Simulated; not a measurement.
Species: Pu IV. Configuration: [Rn] 5f5. All-electron calculation, Dirac Kohn-Sham, PBE, spin-unpolarised, spherical densities, finite nucleus; open shells fill j = l - 1/2 first; Fermi nuclear charge, rms radius 5.8948 fm. Program: a radial shooting solver on a logarithmic mesh with Libxc functionals.

Spin-orbit splittings of the eigenvalues, e(l+1/2) - e(l-1/2), with zeta = 2 splitting/(2l+1) and mean radii in bohr:

[
 {"shell": "2p", "occ.": "6", "splitting (eV)": "4261", "zeta (eV)": "2841", "<r> j=l-1/2": "0.04413", "<r> j=l+1/2": "0.05463"},
 {"shell": "3p", "occ.": "6", "splitting (eV)": "987.2", "zeta (eV)": "658.2", "<r> j=l-1/2": "0.1336", "<r> j=l+1/2": "0.1525"},
 {"shell": "3d", "occ.": "10", "splitting (eV)": "198.0", "zeta (eV)": "79.18", "<r> j=l-1/2": "0.1313", "<r> j=l+1/2": "0.1369"},
 {"shell": "4p", "occ.": "6", "splitting (eV)": "260.2", "zeta (eV)": "173.5", "<r> j=l-1/2": "0.3070", "<r> j=l+1/2": "0.3439"},
 {"shell": "4d", "occ.": "10", "splitting (eV)": "47.54", "zeta (eV)": "19.02", "<r> j=l-1/2": "0.3398", "<r> j=l+1/2": "0.3507"},
 {"shell": "4f", "occ.": "14", "splitting (eV)": "12.62", "zeta (eV)": "3.606", "<r> j=l-1/2": "0.3379", "<r> j=l+1/2": "0.3433"},
 {"shell": "5p", "occ.": "6", "splitting (eV)": "63.18", "zeta (eV)": "42.12", "<r> j=l-1/2": "0.6640", "<r> j=l+1/2": "0.7432"},
 {"shell": "5d", "occ.": "10", "splitting (eV)": "9.419", "zeta (eV)": "3.768", "<r> j=l-1/2": "0.8270", "<r> j=l+1/2": "0.8548"},
 {"shell": "5f", "occ.": "5", "splitting (eV)": "1.127", "zeta (eV)": "0.3220", "<r> j=l-1/2": "1.285", "<r> j=l+1/2": "1.318"},
 {"shell": "6p", "occ.": "6", "splitting (eV)": "10.57", "zeta (eV)": "7.047", "<r> j=l-1/2": "1.558", "<r> j=l+1/2": "1.779"},
 {"shell": "6d", "occ.": "0", "splitting (eV)": "0.9020", "zeta (eV)": "0.3608", "<r> j=l-1/2": "2.430", "<r> j=l+1/2": "2.518"},
 {"shell": "7p", "occ.": "0", "splitting (eV)": "1.962", "zeta (eV)": "1.308", "<r> j=l-1/2": "3.643", "<r> j=l+1/2": "4.020"}
]

Time and hardware: the calculation behind this took 0.29 s on one thread of Arm Neoverse N1. The host was shared, so the time is rough.
